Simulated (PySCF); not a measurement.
Here is a job for PySCF.
```python
from pyscf import gto, scf, dft

mol = gto.M(
    atom='''
C    -0.082037    0.604932    0.114824
O     0.060677   -0.683665   -0.174940
H    -1.181986    0.862145    0.113912
H     0.624829   -1.229700    0.412463
H     0.439107    0.991989    0.997121
H     0.124851    1.215294   -0.812918
''',
    basis='6-31g**',
    charge=1,
    spin=1,
    verbose=4,
)

mf = dft.UKS(mol)
mf.xc = 'm06l'
mf.kernel()
```

**Question.** What does this run give for the nuclear repulsion energy, <S^2>, HOMO energy, number of basis functions, Mulliken (on the basis functions themselves) charges in atom order?

**Answer.** 
- nuclear repulsion energy: 41.3192 Eh
- <S^2>: 0.754
- HOMO energy: -16.18 eV
- number of basis functions: 48
- Mulliken (on the basis functions themselves) charges in atom order: C1 -0.22, O2 -0.20, H3 0.34, H4 0.46, H5 0.27, H6 0.34

These values belong to the state on which the SCF converged, which isn't shown to be the lowest.
